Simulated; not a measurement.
Ionisation ladder of xenon, from Xe XXIII to Xe XLIV. Each ion is in the ground configuration listed by NIST, and IE = E(next ion) - E(this ion). All-electron calculation, scalar-relativistic Kohn-Sham, LDA (Slater exchange, VWN5 correlation), spin-polarised, spherical densities, finite nucleus; open shells are filled with parallel spins first (spin-orbit coupling, left out, can overturn this in heavy ions); Fermi nuclear charge, rms radius 4.7859 fm. Program: a radial shooting solver on a logarithmic mesh with Libxc functionals.

species,configuration,E (hartree),"IE, Delta-SCF (eV)",-e(HOMO) (eV),HOMO,<r> HOMO (bohr),"IE, NIST (eV)",kind,error (eV)
Xe XXIII,[Ar] 3d10 4s2 4p2,-7224.97747,693.85,677.36,4p up,0.659,700,theory,-6.1
Xe XXIV,[Ar] 3d10 4s2 4p1,-7199.47882,727.12,710.78,4p up,0.653,736,theory,-8.9
Xe XXV,[Ar] 3d10 4s2,-7172.75777,824.26,808.21,4s,0.630,818,theory,+6.3
Xe XXVI,[Ar] 3d10 4s1,-7142.46666,861.90,845.84,4s up,0.625,857.0,semi-emp.,+4.9
Xe XXVII,[Ar] 3d10,-7110.79241,1498.8,1459.8,3d,0.272,1493,theory,+5.8
Xe XXVIII,[Ar] 3d9,-7055.71170,1578.7,1539.1,3d down,0.269,1571,theory,+7.7
Xe XXIX,[Ar] 3d8,-6997.69434,1659.9,1619.6,3d down,0.265,1653,theory,+6.9
Xe XXX,[Ar] 3d7,-6936.69464,1742.2,1701.4,3d down,0.262,1742,theory,+0.2
Xe XXXI,[Ar] 3d6,-6872.67056,1825.5,1784.3,3d down,0.259,1826,theory,-0.5
Xe XXXII,[Ar] 3d5,-6805.58509,1933.5,1890.5,3d up,0.255,1919,theory,+14.5
Xe XXXIII,[Ar] 3d4,-6734.53015,2021.6,1977.9,3d up,0.252,2023,theory,-1.4
Xe XXXIV,[Ar] 3d3,-6660.23952,2110.8,2066.6,3d up,0.250,2113,theory,-2.2
Xe XXXV,[Ar] 3d2,-6582.66978,2201.1,2156.4,3d up,0.247,2209,theory,-7.9
Xe XXXVI,[Ar] 3d1,-6501.78128,2292.3,2247.2,3d up,0.244,2300,theory,-7.7
Xe XXXVII,[Ar],-6417.53976,2582.5,2542.8,3p,0.273,2556,theory,+26.5
Xe XXXVIII,[Ne] 3s2 3p5,-6322.63641,2663.6,2624.1,3p down,0.271,2637,theory,+26.6
Xe XXXIX,[Ne] 3s2 3p4,-6224.74927,2744.0,2705.0,3p down,0.270,2726,theory,+18.0
Xe XL,[Ne] 3s2 3p3,-6123.90918,2848.3,2807.2,3p up,0.267,2811,theory,+37.3
Xe XLI,[Ne] 3s2 3p2,-6019.23487,2932.2,2891.2,3p up,0.266,2975,theory,-42.8
Xe XLII,[Ne] 3s2 3p1,-5911.47822,3015.1,2974.7,3p up,0.264,3068,theory,-52.9
Xe XLIII,[Ne] 3s2,-5800.67388,3250.9,3215.1,3s,0.271,3243,theory,+7.9
Xe XLIV,[Ne] 3s1,-5681.20571,3339.6,3304.0,3s up,0.270,3333.8,semi-emp.,+5.8

Reference values: NIST Atomic Spectra Database (exp. = measured, semi-emp. = semi-empirical, theory = theoretical value adopted there). The ionisation energy per charge of the ion left behind rises most, in proportion, at Xe XXVII ([Ar] 3d10), from 33.150 to 55.512 eV. Open shells are spherical and high-spin; term and fine-structure splittings are not resolved. Spin-orbit splitting is averaged out at the scalar-relativistic level.

Run times: 23 timed runs behind this needed 0.07 to 0.17 s of wall time each (median 0.12 s), on one thread (processor not recorded).
